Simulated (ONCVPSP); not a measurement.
**Cutoff test, radium (Ra), ONCV**

* Element: radium
* Generator: ONCVPSP 4.0.1
* Type: optimised norm-conserving Vanderbilt (ONCV)
* Functional: PBE
* Relativity: fully relativistic
* Frozen core: [Xe] 4f14 5d10
* Valence charge: 10
* Reference configuration: 6s2 6p6 7s2
* Partial waves: 6s+7s: rc 2.45 bohr, ncon 4, nbas 7, qcut 4.4 1/bohr, 2 projectors; 6p: rc 3.30 bohr, ncon 4, nbas 9, qcut 4.8 1/bohr, 2 projectors, debl 0.5 Ha; d scattering state at 0.02 Ha: rc 3.35 bohr, ncon 4, nbas 8, qcut 2.6 1/bohr, 2 projectors, debl 3.9 Ha
* Local potential: polynomial inside 2.30 bohr (lpopt 5, dvloc0 -1 Ha)
* Core correction: Teter function, fcfact 5.75, rcfact 1.6

Open shells are filled in proportion to 2j + 1.

In the p channel the program set the typed energies aside and used -0.555, 0.250 Ha (j = l + 1/2; the other j can differ). In the d channel the program set the typed energies aside and used 0.050, 3.950 Ha (j = l + 1/2; the other j can differ).

Task: For each optimised wave give the share of its norm inside rc, the residual kinetic energy above qcut (Ha) and the cutoffs (Ha) for errors of 10, 1, 0.1 and 0.01 mHa per electron.

Result:

| wave | norm inside rc | residual KE | 10 mHa | 1 mHa | 0.1 mHa | 0.01 mHa |
| --- | --- | --- | --- | --- | --- | --- |
| 6s | 0.913 | 5.3e-05 | 5.9 | 7.8 | 9.4 | 19.2 |
| 7s | 0.051 | 3.4e-05 | 4.4 | 7.0 | 8.9 | 13.9 |
| 6p j=3/2 | 0.921 | 6.1e-09 | 2.4 | 3.9 | 6.8 | 8.4 |
| p projector 2 j=3/2 | 0.083 | 2.4e-08 | 2.0 | 3.1 | 6.9 | 8.6 |
| 6p j=1/2 | 0.966 | 1.8e-09 | 3.4 | 4.5 | 5.4 | 6.4 |
| p projector 2 j=1/2 | 0.107 | 2.6e-08 | 2.6 | 3.7 | 5.0 | 8.1 |
| d projector 1 j=5/2 | 0.098 | 1.2e-04 | 1.5 | 2.5 | 3.7 | 9.0 |
| d projector 2 j=5/2 | 0.176 | 6.0e-01 | 27.0 | 33.8 | 50.8 | 81.5 |
| d projector 1 j=3/2 | 0.410 | 5.9e-04 | 2.2 | 3.2 | 6.5 | 18.5 |
| d projector 2 j=3/2 | 0.181 | 5.2e-01 | 26.8 | 33.6 | 50.5 | 80.8 |

The occupied waves need 7.8 Ha and 9.4 Ha for 1 and 0.1 mHa. The cutoffs count occupied waves only; projector 2 of the d channel, the hardest unoccupied one, needs 34 Ha at the loose tolerance. Note: no bound ghost flagged; GHOST(+) flagged for s at 69.8 eV, d3/2 at 82.6 eV, d5/2 at 422.0 eV.

Timing: the ONCVPSP run behind this needed 20 s (wall time) on one thread (processor not recorded).
